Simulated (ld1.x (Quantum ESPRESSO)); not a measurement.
Pseudopotential generation for Po: RRKJ, LDA (PZ), fully relativistic.

ld1.x (Quantum ESPRESSO) 7.5 input, shortened:

```
&input
   title='Po', zed=84., rel=2, dft='PZ', iswitch=3,
   config='[Xe] 4f14 5d10 6s2 6p2 6d-2', rel_dist='average'
 /
 &inputp
   pseudotype=2, tm=.false., rho0=0.02, lloc=2,
   nlcc=.true., new_core_ps=.true., rcore=1.45
 /
3
6S  1  0   2.00   0.00  1.40  1.40  0.0
6P  2  1   2.00   0.00  1.60  1.60  0.0
6D  3  2  -2.00  -0.20  1.70  1.70  0.0
 &test
   configts(1)='6s2 6p2'
 /
```

Open shells are filled in proportion to 2j + 1 (rel_dist='average').

All-electron outer shells of the reference configuration (LDA (PZ), scalar-relativistic, ld1.x):

| shell | level (eV) | outermost node (bohr) | outermost maximum (bohr) |
| --- | --- | --- | --- |
| 6s | -34.35 | 0.95 | 1.77 |
| 6p | -21.48 | 1.10 | 2.16 |

**Question.** Does this generation succeed?

**Answer.** No. ld1.x (Quantum ESPRESSO) 7.5 stopped with "compute_chi: n is too large": the Bessel-function wave could not be built (negative determinant in compute_phi), and the routine for χ then failed on it.

Cost: the calculation behind this lasted 0.57 s of wall time on one thread (processor not recorded).
